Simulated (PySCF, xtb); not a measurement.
C3H6BNO2, SMILES C/N=C1\COB1O. Other conformers were not sampled.

Harmonic wavenumbers (cm⁻¹) from GFN2-xTB in xtb 6.7.1 at its own minimum, in rising order: 116, 138, 162, 182, 289, 385, 522, 548, 599, 609, 733, 907, 914, 968, 1026, 1060, 1066, 1112, 1114, 1146, 1222, 1378, 1403, 1442, 1458, 1466, 1792, 2914, 2941, 2953, 2990, 3005, 3592.

Question: What does PBE-D3(BJ)/def2-SVP (PySCF) give at its own minimum? (An estimate is asked for; the answer gives what the named calculation found.)

Answer: 137, 155, 176, 184, 302, 384, 518, 524, 612, 625, 709, 908, 932, 955, 977, 1028, 1066, 1113, 1123, 1162, 1284, 1352, 1399, 1409, 1416, 1509, 1765, 2902, 2963, 3008, 3028, 3029, 3720. Paired by order, the mean absolute difference is 24 cm⁻¹ and the zero-point energies are 60.3 and 60.6 kcal/mol.
